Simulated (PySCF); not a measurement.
Molfile (atoms numbered from 1):
```
C4H16Cl2CoN4
     RDKit          3D

  0  0  0  0  0  0  0  0  0  0999 V3000
M  V30 BEGIN CTAB
M  V30 COUNTS 27 28 0 0 0
M  V30 BEGIN ATOM
M  V30 1 Cl 1.673499 2.536353 -1.853708 0
M  V30 2 Co 1.679216 0.967210 -0.275706 0 CHG=1 VAL=6
M  V30 3 Cl 1.686229 -0.599886 1.301368 0
M  V30 4 N 3.240806 1.808091 0.559297 0
M  V30 5 C 4.433397 1.498537 -0.250223 0
M  V30 6 C 4.300066 0.064321 -0.705752 0
M  V30 7 N 2.969600 -0.069988 -1.326161 0
M  V30 8 N 0.116048 0.115171 -1.097873 0
M  V30 9 C -1.077284 0.924277 -0.793234 0
M  V30 10 C -0.940166 1.391805 0.636994 0
M  V30 11 N 0.388084 2.019132 0.760209 0
M  V30 12 H 3.322518 1.399926 1.495162 0
M  V30 13 H 3.134001 2.819650 0.649767 0
M  V30 14 H 5.364293 1.660361 0.314146 0
M  V30 15 H 4.427135 2.180077 -1.113589 0
M  V30 16 H 4.329268 -0.618928 0.155716 0
M  V30 17 H 5.105765 -0.217172 -1.400747 0
M  V30 18 H 2.713628 -1.056170 -1.394995 0
M  V30 19 H 2.965994 0.338025 -2.265729 0
M  V30 20 H 0.042462 -0.812244 -0.669053 0
M  V30 21 H 0.216230 0.002683 -2.107777 0
M  V30 22 H -1.074681 1.782204 -1.481572 0
M  V30 23 H -2.007600 0.356787 -0.947881 0
M  V30 24 H -0.962046 0.535461 1.327104 0
M  V30 25 H -1.747841 2.085105 0.916991 0
M  V30 26 H 0.648165 2.099019 1.744470 0
M  V30 27 H 0.385511 2.954934 0.343422 0
M  V30 END ATOM
M  V30 BEGIN BOND
M  V30 1 1 1 2
M  V30 2 1 2 3
M  V30 3 9 4 2
M  V30 4 1 4 5
M  V30 5 1 5 6
M  V30 6 1 6 7
M  V30 7 9 8 2
M  V30 8 1 8 9
M  V30 9 1 9 10
M  V30 10 1 10 11
M  V30 11 9 7 2
M  V30 12 9 11 2
M  V30 13 1 4 12
M  V30 14 1 4 13
M  V30 15 1 5 14
M  V30 16 1 5 15
M  V30 17 1 6 16
M  V30 18 1 6 17
M  V30 19 1 7 18
M  V30 20 1 7 19
M  V30 21 1 8 20
M  V30 22 1 8 21
M  V30 23 1 9 22
M  V30 24 1 9 23
M  V30 25 1 10 24
M  V30 26 1 10 25
M  V30 27 1 11 26
M  V30 28 1 11 27
M  V30 END BOND
M  V30 END CTAB
M  END
```

Geometry: PBE0-D3(BJ)/def2-SVP; GIAO absolute shieldings from PySCF 2.14.0 with density-fitted response routines, gas phase, non-relativistic, averaged over equivalent atoms.

At PBE0/pcSseg-1 (309 basis functions):
```csv
atoms,σ (ppm)
Cl1/Cl3,1242.0
Co2,-14008.6
N4/N8,227.0
N7/N11,227.1
C6/C10,139.4
C5/C9,139.4
H15/H22,27.87
H17/H25,27.88
H16/H24,27.88
H14/H23,27.88
H12/H13/H20/H21,28.92
H18/H19/H26/H27,28.92
```

Q: What do these become at HF/pcSseg-1?

A: 
```csv
atoms,σ at HF/pcSseg-1,change
Cl1/Cl3,1796.9,+554.9
Co2,-42095.0,-28086.4
N4/N8,291.4,+64.4
N7/N11,291.5,+64.4
C6/C10,152.1,+12.7
C5/C9,152.2,+12.8
H15/H22,28.40,+0.53
H17/H25,27.89,+0.01
H16/H24,28.41,+0.53
H14/H23,27.89,+0.01
H12/H13/H20/H21,29.29,+0.37
H18/H19/H26/H27,29.32,+0.40
```

The largest change is at Co2 (Co bonded to 2 Cl, 4 N). Cost: 309 basis functions.

Wall time of the runs with 27 atoms in the input: HF/pcSseg-1 NMR shielding, 79 s; PBE0/pcSseg-1 NMR shielding, 2.4 min. They ran on 2 threads of Intel Xeon Platinum 8259CL. The times give a sense of scale, and aren't a controlled comparison. The hosts were shared with other jobs.
